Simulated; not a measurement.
Molecular dynamics of CH₉NSSi

The input (input.yaml):

```yaml
crystal:
  periodic: [false, false, false]
  atoms:
    - { symbol: Si, position_ang: [-0.221869, 0.554951, -0.35367] }
    - { symbol: C, position_ang: [0.197256, -1.277734, 0.683292] }
    - { symbol: H, position_ang: [-1.609668, 0.654125, 0.180164] }
    - { symbol: H, position_ang: [1.215377, 0.878113, -0.575758] }
    - { symbol: "N", position_ang: [-0.649434, 0.396046, -2.020718] }
    - { symbol: H, position_ang: [0.219645, -0.086189, 1.308477] }
    - { symbol: S, position_ang: [0.193595, 1.559946, 1.970507] }
    - { symbol: H, position_ang: [-0.032129, -1.720298, -0.302813] }
    - { symbol: H, position_ang: [1.233249, -1.559216, 0.924546] }
    - { symbol: H, position_ang: [-0.512248, -1.724116, 1.396698] }
    - { symbol: H, position_ang: [0.025335, 0.406491, -2.779448] }
    - { symbol: H, position_ang: [-1.603478, 0.272882, -2.346195] }
    - { symbol: H, position_ang: [1.544365, 1.645001, 1.91482] }
basis:
  gaussian: { orbitals: def2-SVP }
hamiltonian:
  xc: b3lyp
  dispersion: d4
md:
  timestep: 0.5
  n_steps: 200
  ensemble: nve
  temperature: 100.0
  initial_velocities: maxwell_boltzmann
  seed: 4141
```

Command:

```bash
$ dft run input.yaml --threads 2 --pin off --max-ram 3072MiB --backend cpu --events-out ev --progress --plain --runs-dir out
```

It starts at the highest image of a converged band. Of that band: Neighbouring images differ by up to 2.0 eV, so the band resolves the path poorly. A vibrational analysis at the climbing image gives one clearly imaginary mode, 1071i cm⁻¹: a first-order saddle point.

Output, in part (step lines, the closing report, with atoms numbered from 0):

```
md step     0: t =     0.00 fs  T =   100.0 K  F+E_penalty+E_count = -21379.10061690 eV  E_kin = 0.142186 eV  conserved = -21378.95843090 eV  (25 SCF iters)
md step     1: t =     0.50 fs  T =    97.4 K  F+E_penalty+E_count = -21379.09686420 eV  E_kin = 0.138509 eV  conserved = -21378.95835483 eV  (27 SCF iters)
md step     2: t =     1.00 fs  T =    90.5 K  F+E_penalty+E_count = -21379.08684392 eV  E_kin = 0.128655 eV  conserved = -21378.95818936 eV  (27 SCF iters)
md step     3: t =     1.50 fs  T =    81.0 K  F+E_penalty+E_count = -21379.07311251 eV  E_kin = 0.115121 eV  conserved = -21378.95799150 eV  (25 SCF iters)
md step     4: t =     2.00 fs  T =    71.0 K  F+E_penalty+E_count = -21379.05875673 eV  E_kin = 0.100937 eV  conserved = -21378.95781983 eV  (25 SCF iters)
md step     5: t =     2.50 fs  T =    62.4 K  F+E_penalty+E_count = -21379.04647302 eV  E_kin = 0.088757 eV  conserved = -21378.95771631 eV  (24 SCF iters)
md step     6: t =     3.00 fs  T =    56.4 K  F+E_penalty+E_count = -21379.03789478 eV  E_kin = 0.080196 eV  conserved = -21378.95769869 eV  (24 SCF iters)
md step     7: t =     3.50 fs  T =    53.1 K  F+E_penalty+E_count = -21379.03330663 eV  E_kin = 0.075549 eV  conserved = -21378.95775807 eV  (24 SCF iters)
[... lines left out ...]
Total energy: -21380.93579264 eV, -785.7348978605 hartree
Atom 0 at    -0.434930     0.165024    -0.997361 Å, force    -0.444384     1.592959    -0.976663 eV/Å
Atom 1 at     0.061907    -1.376348    -0.127899 Å, force     0.165429    -0.871521     0.173143 eV/Å
Atom 2 at    -1.754880     0.749055    -0.535398 Å, force     0.300771    -0.346601     0.166750 eV/Å
Atom 3 at     0.587078     1.262821    -0.894251 Å, force     0.038002    -0.198977     0.269799 eV/Å
Atom 4 at    -0.691217    -0.039273    -2.714244 Å, force     0.281340     0.358144     0.975511 eV/Å
Atom 5 at    -0.288156     1.482807     2.383476 Å, force    -1.163161    -0.413487    -0.572747 eV/Å
Atom 6 at     0.495306     2.115754     3.223291 Å, force     0.979412     0.080863     0.127255 eV/Å
Atom 7 at    -0.459232    -2.160868    -0.712078 Å, force    -0.031227    -0.128606     0.451856 eV/Å
Atom 8 at     1.133170    -1.611829    -0.206052 Å, force     0.144728     0.152718    -0.137244 eV/Å
Atom 9 at    -0.184984    -1.441167     0.942133 Å, force    -0.226392    -0.023480    -0.011429 eV/Å
Atom 10 at     0.060723    -0.336759    -3.302737 Å, force     0.439409    -0.220551    -0.517826 eV/Å
Atom 11 at    -1.583502    -0.332478    -3.050791 Å, force    -0.654067    -0.290795    -0.341505 eV/Å
Atom 12 at     1.503861     1.565793     2.488290 Å, force     0.170141     0.309333     0.393099 eV/Å
Dipole moment:     0.045782    -0.500923    -0.306148 e Å
```

The steps, from the saved trajectory:

| time (fs) | T (K) | potential energy less start (eV) | conserved less start (meV/atom) |
| --- | --- | --- | --- |
| 0.0 | 100 | 0.000 | 0.00 |
| 3.0 | 56 | 0.063 | 0.06 |
| 6.0 | 51 | 0.070 | 0.04 |
| 9.0 | 85 | 0.022 | 0.03 |
| 12.0 | 147 | -0.066 | 0.08 |
| 15.0 | 371 | -0.385 | 0.00 |
| 18.0 | 460 | -0.512 | 0.01 |
| 21.0 | 734 | -0.903 | -0.17 |
| 24.0 | 757 | -0.934 | 0.00 |
| 27.0 | 782 | -0.970 | 0.03 |
| 30.0 | 890 | -1.124 | -0.12 |
| 33.0 | 833 | -1.042 | -0.01 |
| 36.0 | 865 | -1.088 | -0.01 |
| 39.0 | 878 | -1.105 | 0.08 |
| 42.0 | 1227 | -1.605 | -0.12 |
| 45.0 | 1250 | -1.634 | 0.11 |
| 48.0 | 1308 | -1.719 | -0.13 |
| 51.0 | 1085 | -1.399 | 0.06 |
| 54.0 | 1164 | -1.513 | 0.02 |
| 57.0 | 1292 | -1.696 | -0.08 |
| 60.0 | 1318 | -1.732 | -0.08 |
| 63.0 | 1228 | -1.603 | 0.02 |
| 66.0 | 1142 | -1.481 | 0.06 |
| 69.0 | 1339 | -1.764 | -0.15 |
| 72.0 | 1227 | -1.601 | 0.18 |
| 75.0 | 1371 | -1.809 | -0.12 |
| 78.0 | 1227 | -1.602 | 0.07 |
| 81.0 | 1380 | -1.821 | -0.04 |
| 84.0 | 1367 | -1.801 | 0.00 |
| 87.0 | 1345 | -1.772 | -0.12 |
| 90.0 | 1181 | -1.537 | 0.04 |
| 93.0 | 1190 | -1.549 | 0.03 |
| 96.0 | 1352 | -1.782 | -0.14 |
| 99.0 | 1317 | -1.730 | 0.03 |

The run went to its last step. The conserved energy stayed within 0.19 meV per atom of its start (net change -0.14 meV per atom), so the integration is sound. The kinetic energy rose, since the run started high on the potential surface and went downhill. It ends in pieces (CH7NSi + H2S), so much of that is their flight and rotation, not heat. A run of 0.1 ps of so small a system gives no equilibrium averages. The orbitals stay closed-shell, which can raise the energy where a bond breaks towards radicals; this wasn't checked here.

Between its relaxed ends the band would form Si1–S7, C2–H6 and break Si1–C2, H6–S7. These pairs go: Si1–S7 2.57 → 4.74 Å, C2–H6 1.35 → 3.82 Å, Si1–C2 2.15 → 1.84 Å, H6–S7 1.77 → 1.31 Å. In the last frame they stand as before the step (other bonds may differ from the relaxed reactants and products). It ends as CH7NSi + H2S. Pairs count as bonded within 1.25 times the sum of covalent radii (0.12 Å more for H–H).

Last frame:

```xyz
13
Properties=species:S:1:pos:R:3
Si -0.435 0.165 -0.997
C 0.062 -1.376 -0.128
H -1.755 0.749 -0.535
H 0.587 1.263 -0.894
N -0.691 -0.039 -2.714
H -0.288 1.483 2.384
S 0.495 2.116 3.223
H -0.459 -2.161 -0.712
H 1.133 -1.612 -0.206
H -0.185 -1.441 0.942
H 0.061 -0.337 -3.303
H -1.583 -0.333 -3.051
H 1.504 1.566 2.488
```

Run time: 5.2 min on 2 threads of Intel(R) Xeon(R) 6975P-C (Granite Rapids) (shared host), peak memory 0.25 GiB.
